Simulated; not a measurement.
Species: Li$_{2}$Cl$_{2}$, net charge 0, singlet state. SMILES: [Cl-].[Cl-].[Li+].[Li+]
Geometry from a B3LYP-D3(BJ)/def2-TZVP optimisation:
```xyz
4

Li     1.2826     0.0224    -0.0051
Cl    -0.0311     1.7799    -0.0067
Li    -1.2826    -0.0224     0.0051
Cl     0.0311    -1.7799     0.0067
```
Charge 0, spin multiplicity 1.

Quantity: vertical triplet-singlet gap (E(triplet) - E(singlet); each state is the SCF solution reached for its spin), in eV. Cores are frozen in the correlated levels unless marked. Open shells are spin-unrestricted. No spin-orbit coupling. No relativistic terms. Basis-set limits of correlation are two-point, X^-3; Hartree-Fock from the larger set. The bracket is a focal-point correction in the basis named. The program attaches cautions to a run behind RI-MP2/CBS(def2-TZVPPD,def2-QZVPPD)+[CCSD(T)-MP2]/def2-TZVPPD: other roots.

```csv
level,program,vertical triplet-singlet gap (eV)
HF/def2-TZVPPD,unnamed code,6.10
```

The program attaches cautions to a run behind HF/def2-TZVPPD: other roots.

### Question
What does RI-MP2/CBS(def2-TZVPPD,def2-QZVPPD)+[CCSD(T)-MP2]/def2-TZVPPD give?

### Answer
6.91 eV
